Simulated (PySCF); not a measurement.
B(F)3(HOMe) (CH4BF3O), SMILES CO.FB(F)F (of its parts, which are bonded in the computed structure), neutral, multiplicity 1.

The structure is a stationary point at r2SCAN-D4/def2-SVP. The structure was generated by enumeration; whether it is a known compound was not checked.

Computed with r2SCAN-D4/def2-SVP run with PySCF.

No scaling factor is applied to the harmonic values.

| mode | ν (cm⁻¹) | IR (km/mol) | moving atoms (share of kinetic energy) |
|---|---|---|---|
| 1 | 57 | 2.6 | H 31 %, F 29 %, C 26 %, O 13 % |
| 2 | 163 | 0.4 | H 88 %, F 9 % |
| 3 | 179 | 2.5 | F 42 %, C 32 %, H 19 % |
| 4 | 297 | 12.2 | F 52 %, O 22 %, C 13 %, H 9 % |
| 5 | 310 | 3.2 | F 53 %, O 25 %, H 14 % |
| 6 | 391 | 47.1 | O 55 %, F 32 %, H 9 % |
| 7 | 464 | 20.5 | F 77 %, H 13 %, B 9 % |
| 8 | 500 | 19.8 | F 76 %, B 10 %, O 9 % |
| 9 | 625 | 289.3 | B 47 %, F 36 %, H 14 % |
| 10 | 659 | 71.8 | H 57 %, F 17 %, O 13 %, B 12 % |
| 11 | 845 | 153.0 | F 77 %, B 18 % |
| 12 | 1042 | 23.6 | C 41 %, O 34 %, H 20 % |
| 13 | 1088 | 53.6 | H 74 %, O 13 %, C 9 % |
| 14 | 1174 | 0.6 | H 76 %, C 18 % |
| 15 | 1301 | 359.0 | B 76 %, F 22 % |
| 16 | 1312 | 126.5 | H 42 %, B 31 %, C 10 %, F 10 % |
| 17 | 1377 | 283.3 | B 43 %, H 37 %, F 11 % |
| 18 | 1450 | 9.1 | H 87 %, C 10 % |
| 19 | 1467 | 3.3 | H 95 % |
| 20 | 1482 | 16.3 | H 97 % |
| 21 | 3061 | 21.8 | H 98 % |
| 22 | 3177 | 8.3 | H 90 %, C 10 % |
| 23 | 3206 | 0.7 | H 90 %, C 10 % |
| 24 | 3783 | 113.6 | H 94 % |
